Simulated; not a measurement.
`[AlH2][N]([SiH3])[SiH3]` + `[SiH3][AlH][SH]` → `[AlH2][S][AlH][SiH3]` + `[SiH3]N[SiH3]`  (ligand exchange at the Al–N bond)

Program: an electronic-structure code. Geometries: PBE0-D4/def2-TZVP. ΔE: electronic, gas phase. CCSD(T)/CBS adds triple-zeta CCSD(T) − MP2 to the extrapolated MP2 energy (def2 sets, frozen cores). This one scheme is used for every species. DFT in def2-TZVPP. One conformer a species, not always the lowest. Close contacts that the SMILES don't draw, and that count in the energies: H···Al 2.01 Å in `[AlH2][S][AlH][SiH3]`.

`[AlH2][N]([SiH3])[SiH3]`:

Cartesian coordinates in Å:
```
Al 1.139 1.546 0.372
N 0.093 0.126 0.030
Si 0.281 -1.360 0.912
Si -1.141 0.193 -1.193
H 0.900 2.860 -0.471
H 2.240 1.400 1.496
H 0.611 -2.483 -0.008
H -0.979 -1.715 1.622
H 1.374 -1.204 1.905
H -1.128 1.537 -1.825
H -2.484 -0.058 -0.603
H -0.906 -0.842 -2.237
```

`[SiH3][AlH][SH]`:

Z-matrix (Å, degrees):
```
Si
Al 1 2.447
H 1 1.491 2 110.7
H 1 1.489 2 111.9 3 120.5
H 1 1.491 2 110.9 3 -118.9
S 2 2.185 1 116.7 3 -117.9
H 2 1.585 1 125.6 3 61.9
H 6 1.344 2 94.3 1 179.7
```

`[AlH2][S][AlH][SiH3]`:

```xyz
10

Al   -1.503    0.295    0.808
S     0.114    0.670    2.308
Al    1.567    0.639    0.722
Si    0.547   -0.600   -1.144
H    -1.673    1.421   -0.301
H    -2.656   -0.709    1.208
H     3.051    1.170    0.807
H     0.224    0.052   -2.438
H    -0.817   -1.000   -0.563
H     1.145   -1.939   -1.407
```

`[SiH3]N[SiH3]`:

Z-matrix (Å, degrees):
```
Si
N 1 1.726
H 1 1.490 2 112.6
H 1 1.484 2 107.4 3 119.9
H 1 1.489 2 110.9 3 -120.0
Si 2 1.726 1 128.9 3 -109.8
H 2 1.011 1 115.5 3 66.2
H 6 1.490 2 112.6 1 109.8
H 6 1.484 2 107.4 1 -10.1
H 6 1.488 2 110.9 1 -130.1
```

```csv
species,r2SCAN-D4 energy (Eh)
`[AlH2][N]([SiH3])[SiH3]`,-880.96962
`[SiH3][AlH][SH]`,-933.09507
`[AlH2][S][AlH][SiH3]`,-1176.13946
`[SiH3]N[SiH3]`,-637.93610
```

(1) Work out ΔE.

Largest T1 diagnostic among the species: 0.013.

Results:

(1) ΔE = (-1176.13946) + (-637.93610) − (-880.96962) − (-933.09507) = -0.01087 Eh = -28.5 kJ/mol. CCSD(T)/CBS gives -21.9 kJ/mol.

From BLYP to BHLYP (50 % exact exchange), in def2-TZVPP and without D4, ΔE moves by −5.3 kJ/mol. Leaving LDA and LC-ωPBE aside and taking each functional with its dispersion term where it has one, the values, not all of them listed here, spread over 21.1 kJ/mol, from HSE06-D4 to BLYP-D4. LDA lies −7.0 kJ/mol from PBE without D4.

Wall-clock times of runs on species here (8 to 12 atoms): BLYP-D4/def2-TZVPP single point (4 runs), 1.4 to 6 s each on 2 to 4 threads; LC-wPBE/def2-TZVPP single point (4 runs), 1.9 to 6 s each on 2 to 4 threads; PBE0-D4/def2-TZVPP single point (4 runs), 1.9 to 8.5 s each on 2 to 4 threads; CCSD(T)/def2-TZVPP single point (4 runs), 13 s to 10 min each on 2 to 4 threads, plus one NVIDIA H100 GPU for one of the runs; PBE0-D4/def2-TZVP relaxation (4 runs), 15 s to 2.3 min each on 2 to 4 threads; PBE0-D4/def2-TZVP vibrational analysis (4 runs), 68 s to 4.4 min each on 2 to 4 threads. They ran on various Arm Neoverse and Intel Xeon processors (where recorded). Some hosts and some GPUs were shared with other jobs. The program was a development build.
